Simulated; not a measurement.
Values are calculated unless marked as measured or tabulated.
Dy4+, 62 electrons, occupied as [Xe] 4f8. Level of theory: Dirac Kohn-Sham, BLYP, spin-unpolarised, spherical densities, finite nucleus; open shells are shared between the two j in proportion to 2j + 1; Fermi nuclear charge, rms radius 5.2218 fm (a radial shooting solver on a logarithmic mesh with Libxc functionals).

Spin-orbit splittings of the eigenvalues, e(l+1/2) - e(l-1/2), with zeta = 2 splitting/(2l+1) and mean radii in bohr:

shell  occ.  splitting (eV)  zeta (eV)  <r> j=l-1/2  <r> j=l+1/2
2p        6           800.4      533.6      0.07437      0.08143
3p        6           166.2      110.8       0.2238       0.2372
3d       10           36.27      14.51       0.2097       0.2138
4p        6           37.48      24.99       0.5386       0.5687
4d       10           6.843      2.737       0.5987       0.6092
4f        8           1.015     0.2899       0.7575       0.7666
5p        6           5.676      3.784        1.371        1.453

Time and hardware: the calculation behind this took 0.14 s (wall time) on one thread (processor not recorded).
